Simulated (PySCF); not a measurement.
A species of formula CH12Si4 has this rotational fingerprint, computed with PBE0-D3(BJ)/def2-SVP geometry optimisation, gas phase in PySCF:

| Item | Value |
| --- | --- |
| Rotational constants | A = 3288, B = 802.6, C = 691.1 MHz |
| Dipole components | \|μa\| = 0.05 D, \|μb\| = 0.81 D, \|μc\| = 0.23 D |
| Inertial defect | -52.14 u·Å² |
| κ | -0.91 |

Question: Which candidate fits, each taken in the one conformer that was computed?
A. `[SiH3:1][CH2:2][SiH2:3][SiH2:4][SiH3:5]` with Si1–C2–Si3–Si4 -52°, C2–Si3–Si4–Si5 85°
B. `[CH3:1][SiH2:2][SiH2:3][SiH2:4][SiH3:5]` with C1–Si2–Si3–Si4 73°, Si2–Si3–Si4–Si5 -58°
C. `[CH3:1][SiH2:2][SiH:3]([SiH3:4])[SiH3:5]` with C1–Si2–Si3–Si4 -59°
D. SiMe(SiH3)3, `C[Si]([SiH3])([SiH3])[SiH3]`
E. `[CH3:1][Si@H:2]([SiH3:3])[SiH2:4][SiH3:5]` with C1–Si2–Si4–Si5 -59°

Answer: E. It is C[Si@H]([SiH3])[SiH2][SiH3], a near-prolate asymmetric top, point group C1. The candidates at the same level (rigid rotor, commonest isotopes):

```tsv
SMILES	A (MHz)	B (MHz)	C (MHz)	μa (D)	μb (D)	μc (D)	Δ (u·Å²)	point group	rotor
C[Si@H]([SiH3])[SiH2][SiH3]	3288	802.6	691.1	0.05	0.81	0.23	-52.14	C1	near-prolate asymmetric top
C[Si]([SiH3])([SiH3])[SiH3]	1417	1412	1057	0.01	0.00	1.06	-236.36	near C3v	–
C[SiH2][SiH]([SiH3])[SiH3]	1870	1155	778.8	0.96	0.15	0.27	-58.79	C1	asymmetric top
C[SiH2][SiH2][SiH2][SiH3]	2140	1064	783.1	0.20	0.69	0.21	-65.94	C1	asymmetric top
[SiH3]C[SiH2][SiH2][SiH3]	2116	1085	806.8	0.98	0.37	0.22	-78.25	C1	asymmetric top
```

`C[Si]([SiH3])([SiH3])[SiH3]` has B 76 % too high; `C[SiH2][SiH]([SiH3])[SiH3]` has B 44 % too high; `C[SiH2][SiH2][SiH2][SiH3]` has A 35 % too low; `[SiH3]C[SiH2][SiH2][SiH3]` has A 36 % too low. No structure here is proved a minimum.

Time and hardware: 5 timed runs behind this (PBE0-D3(BJ)/def2-SVP geometry optimisation; inputs of 17 atoms) needed 87 s to 8.7 min of wall time each (median 3.3 min), on one thread of Arm Neoverse V1 or Intel Xeon at 2.5 GHz. The hosts were shared with other jobs.
